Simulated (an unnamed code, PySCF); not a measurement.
The PySCF input:
```python
from pyscf import gto, scf, dft

mol = gto.M(
    atom='''
B    -0.844900   -0.569300    1.195100
F    -0.126400    0.229000    2.011500
F    -0.594300   -1.876400    1.329600
F    -2.132100   -0.225400    1.079800
C     1.113900   -0.680500   -0.549400
O    -0.215900   -0.204100   -0.369200
C    -0.346800    1.181800   -0.669800
H     1.808100   -0.168100    0.122100
H     1.107400   -1.744700   -0.323000
H     1.408800   -0.520900   -1.588300
H    -0.104900    1.340400   -1.722400
H     0.310000    1.784000   -0.036400
H    -1.382900    1.454300   -0.479600
''',
    basis='sto-3g',
    charge=0,
    spin=2,
    verbose=4,
)

mf = dft.UKS(mol)
mf.xc = 'bhandhlyp'
mf.grids.atom_grid = (99, 590)
mf.grids.prune = None
mf.kernel()
```

Convert this to an input for the unnamed code.

This is not unique; one that fits is 
Unnamed-code input:
```yaml
crystal:
  periodic: [false, false, false]
  atoms:
    - {symbol: B, position_ang: [-0.84490000, -0.56930000, 1.19510000]}
    - {symbol: F, position_ang: [-0.12640000, 0.22900000, 2.01150000]}
    - {symbol: F, position_ang: [-0.59430000, -1.87640000, 1.32960000]}
    - {symbol: F, position_ang: [-2.13210000, -0.22540000, 1.07980000]}
    - {symbol: C, position_ang: [1.11390000, -0.68050000, -0.54940000]}
    - {symbol: O, position_ang: [-0.21590000, -0.20410000, -0.36920000]}
    - {symbol: C, position_ang: [-0.34680000, 1.18180000, -0.66980000]}
    - {symbol: H, position_ang: [1.80810000, -0.16810000, 0.12210000]}
    - {symbol: H, position_ang: [1.10740000, -1.74470000, -0.32300000]}
    - {symbol: H, position_ang: [1.40880000, -0.52090000, -1.58830000]}
    - {symbol: H, position_ang: [-0.10490000, 1.34040000, -1.72240000]}
    - {symbol: H, position_ang: [0.31000000, 1.78400000, -0.03640000]}
    - {symbol: H, position_ang: [-1.38290000, 1.45430000, -0.47960000]}
basis:
  gaussian:
    orbitals: STO-3G
hamiltonian:
  xc: {name: BHLYP}
magnetization: {spin_polarized: true, initial_magnetization: 2}
accuracy: high
```

Both were run: PySCF gave -472.411934 Eh and the unnamed code -472.411935 Eh, 0.001 mEh apart.
